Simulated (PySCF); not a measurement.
tantalum atom (Ta), quartet (core potentials on Ta). Base run: DF-BLYP/def2-TZVPD run with PySCF.

Here is a job for PySCF.
```python
from pyscf import gto, scf, dft
import numpy

mol = gto.M(
    atom='''
Ta    0.00000000    0.00000000    0.00000000
''',
    basis='def2-tzvpd',
    ecp={'Ta': 'def2-tzvpd'},
    spin=3,
    verbose=4,
)
print('smallest overlap eigenvalue', numpy.linalg.eigvalsh(mol.intor('int1e_ovlp'))[0])

mf = dft.UKS(mol)
mf.xc = 'blyp'
mf = mf.density_fit(auxbasis='def2-universal-jkfit')
mf.kernel()
mf.analyze()
```

Each row names what was changed in the base input (with any setting that the change needs).

| change | ΔE vs base (µEh) | basis functions | orbitals kept | SCF cycles |
|---|---|---|---|---|
| base | 0.0 | 43 | 43 | 17 |
| cart = on | -505 | 49 | 49 | 13 |
| remove_linear_dep_ threshold = 1e-4 | 0.0 | 43 | 43 | 17 |
| remove_linear_dep_ threshold = 1e-6 | 0.0 | 43 | 43 | 17 |
| remove_linear_dep_ threshold = 1e-5 | 0.0 | 43 | 43 | 17 |
| remove_linear_dep_ threshold = 1e-2 | -0.3 | 43 | 43 | 18 |
| remove_linear_dep_ threshold = 1e-3 | 0.0 | 43 | 43 | 17 |
| remove_linear_dep_ threshold = 1e-8 | 0.0 | 43 | 43 | 17 |

Open shells are given as the SCF converged; they aren't shown to be the lowest states, and a large step between rows can be another state.
